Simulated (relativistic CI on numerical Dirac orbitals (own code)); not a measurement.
Crystal-field levels of Db3+, 6d2

Calculated by Dirac-Coulomb-Breit CI, orbitals from a KLI potential per configuration, model QED, one configuration in a parametric crystal field, unscaled Slater integrals (own radial code). With so little scaling, terms lie 10 to 35 % too far apart, which can change the order of excited levels.

Field parameters in Wybourne normalisation: Oh B⁴₀ = 21Dq, B⁴₄ = √(5/14) B⁴₀; Td as Oh with Dq negative (B⁴₀ = 21Dq, B⁴₄ = √(5/14) B⁴₀). The field is a parameter set, without covalency.

S and J are read from ⟨S²⟩ = S(S + 1) and ⟨J²⟩ = J(J + 1) of each level; they are not fictitious spins.

Td, 10Dq = -9150 cm⁻¹, the lowest 16 levels:

```csv
E (cm⁻¹),Degeneracy,Irrep,S,J
0.0,3,T2,0.97,2.45
4855,2,E,0.78,2.24
10953,1,A2,1.00,3.00
11604,3,T2,0.98,3.18
12269,3,T1,1.00,3.09
15153,1,A1,0.77,2.34
16707,2,E,0.50,2.62
17952,3,T2,0.98,3.42
19171,3,T1,0.92,3.05
19410,2,E,0.93,3.72
20331,3,T2,0.51,2.36
22832,1,A1,0.55,3.01
24596,3,T1,0.70,2.88
28005,1,A1,0.88,3.80
28953,2,E,0.94,2.63
29610,3,T1,0.65,3.75
```

Td, 10Dq = -6950 cm⁻¹, the lowest 16 levels:

| E (cm⁻¹) | Degeneracy | Irrep | S | J |
| --- | --- | --- | --- | --- |
| 0.0 | 3 | T2 | 0.96 | 2.32 |
| 3543 | 2 | E | 0.84 | 2.15 |
| 9527 | 1 | A2 | 1.00 | 3.00 |
| 10167 | 3 | T2 | 0.98 | 3.14 |
| 10686 | 3 | T1 | 1.00 | 3.07 |
| 14331 | 1 | A1 | 0.83 | 2.16 |
| 15940 | 3 | T2 | 0.97 | 3.63 |
| 16245 | 2 | E | 0.47 | 2.55 |
| 17482 | 2 | E | 0.93 | 3.80 |
| 17539 | 3 | T1 | 0.91 | 3.28 |
| 18587 | 3 | T2 | 0.57 | 2.20 |
| 20981 | 1 | A1 | 0.68 | 3.13 |
| 22199 | 3 | T1 | 0.84 | 2.44 |
| 25681 | 1 | A1 | 0.70 | 3.89 |
| 26661 | 2 | E | 0.88 | 2.73 |
| 27322 | 3 | T1 | 0.49 | 3.89 |

Td, 10Dq = -11300 cm⁻¹, the lowest 10 levels:

```tsv
E (cm⁻¹)	Degeneracy	Irrep	S	J
0.0	3	T2	0.98	2.57
6030	2	E	0.71	2.35
12544	1	A2	1.00	3.00
13184	3	T2	0.98	3.20
13975	3	T1	0.99	3.11
15974	1	A1	0.69	2.53
17381	2	E	0.57	2.66
20064	3	T2	0.98	3.18
20887	3	T1	0.92	2.88
21426	2	E	0.93	3.61
```

Oh, 10Dq = 35500 cm⁻¹, the lowest 16 levels:

```
E (cm⁻¹)  Degeneracy  Irrep     S     J
     0.0           2      E  0.96  2.53
     382           3     T2  0.96  2.62
    5685           3     T1  1.00  3.28
    6877           1     A1  0.96  3.44
   13287           3     T2  0.15  3.20
   13800           2      E  0.14  3.14
   26818           1     A1  0.20  2.91
   36007           1     A2  1.00  3.00
   37046           3     T2  0.98  2.95
   38453           3     T1  0.98  3.36
   38714           2      E  0.99  3.40
   44206           1     A1  0.95  1.67
   44942           3     T1  0.96  1.96
   45533           3     T2  0.68  2.73
   48420           2      E  0.98  2.52
   51101           3     T2  0.57  2.66
```

Oh, 10Dq = 17850 cm⁻¹, the lowest 16 levels:

| E (cm⁻¹) | Degeneracy | Irrep | S | J |
| --- | --- | --- | --- | --- |
| 0.0 | 2 | E | 0.96 | 2.35 |
| 711 | 3 | T2 | 0.95 | 2.50 |
| 6583 | 3 | T1 | 1.00 | 3.25 |
| 8247 | 1 | A1 | 0.95 | 3.42 |
| 13068 | 3 | T2 | 0.42 | 3.14 |
| 14681 | 2 | E | 0.22 | 3.00 |
| 19788 | 1 | A2 | 1.00 | 3.00 |
| 21789 | 3 | T2 | 0.87 | 2.82 |
| 22564 | 3 | T1 | 0.97 | 3.46 |
| 23182 | 2 | E | 0.98 | 3.60 |
| 24193 | 1 | A1 | 0.73 | 2.52 |
| 28823 | 3 | T1 | 0.97 | 1.80 |
| 29432 | 3 | T2 | 0.60 | 3.02 |
| 30102 | 1 | A1 | 0.53 | 2.71 |
| 32852 | 2 | E | 0.94 | 2.59 |
| 35037 | 3 | T2 | 0.72 | 2.57 |

The free-ion ground term has S = 1. Every field shown keeps that spin.

Levels of this model without a field, named by their leading LS term: 3F_2 0, 3F_3 7478, 3P_0 13243, 3F_4 13530, 1D_2 15463, 3P_1 17406, 1G_4 24187, 3P_2 25701 cm⁻¹.
